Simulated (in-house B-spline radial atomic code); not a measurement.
Removal energies of one electron outside the [Xe] 4f14 5d10 core along the 79-electron series, with the parts due to correlation (partial-wave tail included) and to Breit and QED terms, both contained in the total; recoil is left out. Computed with a B-spline radial code for spherical atoms: frozen-core Dirac-Hartree-Fock with a screened correlation potential.

| ion | Z | removal energy of 6p1/2 (eV) | correlation part of 6p1/2 (eV) | Breit and QED part of 6p1/2 (eV) | removal energy of 6p3/2 (eV) | correlation part of 6p3/2 (eV) | Breit and QED part of 6p3/2 (eV) |
| --- | --- | --- | --- | --- | --- | --- | --- |
| Fm21+ | 100 | 421.56 | 3.1229 | -0.70348 | 386.51 | 2.7435 | -0.33169 |
| Md22+ | 101 | 453.13 | 3.1862 | -0.76804 | 414.8 | 2.8059 | -0.36011 |
| No23+ | 102 | 485.78 | 3.2482 | -0.83655 | 443.95 | 2.8684 | -0.38987 |
| Lr24+ | 103 | 519.52 | 3.3091 | -0.90914 | 473.95 | 2.9311 | -0.42101 |
| Rf25+ | 104 | 554.35 | 3.3687 | -0.98611 | 504.81 | 2.9943 | -0.45353 |

Cost: 5 timed runs behind this took 3.1 to 7.7 min of wall time each (median 4.3 min), on one thread (processor not recorded).
